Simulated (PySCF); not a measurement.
The aim was a calculation of C6H5O (SMILES Oc1c[c]ccc1), doublet, at a GFN2-xTB geometry with PySCF with SCAN/6-31G.

Here is a job for PySCF.
```python
from pyscf import gto, scf, dft

mol = gto.Mole()
mol.atom = '''
    O    -2.267451    0.049008   -0.044075
    C    -0.908781    0.004792   -0.018629
    C    -0.287787   -1.249453   -0.087082
    C     1.070582   -1.276374   -0.060520
    C     1.886388   -0.185690    0.027263
    C     1.258750    1.055318    0.094719
    C    -0.121378    1.146733    0.071889
    H    -2.568753    0.963990    0.009024
    H    -0.899647   -2.134512   -0.157271
    H     2.961665   -0.263738    0.044608
    H     1.856819    1.952416    0.165402
    H    -0.597117    2.117824    0.124994
'''
mol.basis = '6-31g'
mol.charge = 0
mol.spin = 1
mol.verbose = 4
mol.build()

mf = dft.UKS(mol)
mf.xc = 'scan'
mf.disp = 'd3-bj'
mf.kernel()
mf.analyze()
```

What the program printed (banner, timings and long lists left out):

```
number of NR pGTOs = 174
number of NR cGTOs = 73
basis = 6-31g
ecp = {}

******** <class 'pyscf.dft.uks.UKS'> ********
method = UKS
initial guess = minao
damping factor = 0
level_shift factor = 0
DIIS = <class 'pyscf.scf.diis.CDIIS'>
diis_start_cycle = 1
diis_space = 8
diis_damp = 0
SCF conv_tol = 1e-09
SCF conv_tol_grad = None
SCF max_cycles = 50
direct_scf = True
direct_scf_tol = 1e-13
number electrons alpha = 25  beta = 24
XC library pyscf.dft.libxc version 7.1.2
    S. Lehtola, C. Steigemann, M. J. T. Oliveira, and M. A. L. Marques,  SoftwareX 7, 1–5 (2018)
XC functionals = scan
    J. Sun, A. Ruzsinszky, and J. P. Perdew,  Phys. Rev. Lett. 115, 036402 (2015)
    J. Sun, A. Ruzsinszky, and J. P. Perdew,  Phys. Rev. Lett. 115, 036402 (2015)
radial grids:
    Treutler-Ahlrichs [JCP 102, 346 (1995); DOI:10.1063/1.469408] (M4) radial grids

becke partition: Becke, JCP 88, 2547 (1988); DOI:10.1063/1.454033
pruning grids: <function nwchem_prune>
grids dens level: 3
symmetrized grids: False
atomic radii adjust function: <function treutler_atomic_radii_adjust>
small_rho_cutoff = 0
Set gradient conv threshold to 3.16228e-05
tot grids = 147832
Traceback (most recent call last):
  File "input.py", line 27, in <module>
  File "<string>", line 2, in kernel
  File "site-packages/pyscf/scf/hf.py", line 2099, in scf
  File "site-packages/pyscf/scf/hf.py", line 133, in kernel
  File "site-packages/pyscf/scf/hf.py", line 311, in energy_tot
  File "site-packages/pyscf/scf/dispersion.py", line 256, in check_disp
ValueError: Unknown dispersion version d3-bj.
```

**Question.** Why isn't this the intended calculation, and what should change?

**Answer.** The dispersion key is misspelt. The program stops before any SCF cycle: `ValueError: Unknown dispersion version d3-bj.`. Mend: drop it, as the mended run does, or spell it d3bj.
```diff
 mf.xc = 'scan'
-mf.disp = 'd3-bj'
 mf.kernel()
```
The mended run converges to -306.56620 Eh.
